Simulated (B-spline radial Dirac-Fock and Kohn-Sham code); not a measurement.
ΔSCF core binding energies without Breit or QED terms, calculated with a radial B-spline solver.

A sound run for the Ac⁴⁺ ion, configuration [Xe] 4f14 5d10 6s2 6p5: The ground state converged in 9 iterations, with total energy -25759.39157 Ha, virial ratio 1.83175 and highest orbital energy -55.61 eV. ΔSCF binding energies: K (1s) 107451.9 eV, L3 (2p3/2) 15966.9 eV, M5 (3d5/2) 3270.5 eV.

A second run, with one unsound setting: The ground state converged in 9 iterations, with total energy -25672.36479 Ha, virial ratio 1.85819 and highest orbital energy -57.42 eV. ΔSCF binding energies: K (1s) 107516.0 eV, L3 (2p3/2) 16251.8 eV, M5 (3d5/2) 3438.2 eV.

```
iter   energy (Ha)        error
   1   -25666.37150581  5.83e+00
   2   -25672.09793186  5.02e-01
   3   -25672.31922592  1.79e-01
   4   -25672.35736810  6.07e-02
   5   -25672.36440238  2.19e-02
   6   -25672.36478933  6.56e-04
   7   -25672.36479074  5.32e-05
   8   -25672.36479076  4.36e-06
   9   -25672.36479076  1.72e-07
```

Question: Which fault fits the second run best?
A. unbound anion
B. damping too heavy
C. mesh too coarse
D. overfilled shell

Answer: C. The input had h = 0.9: h is too large to resolve the orbitals.
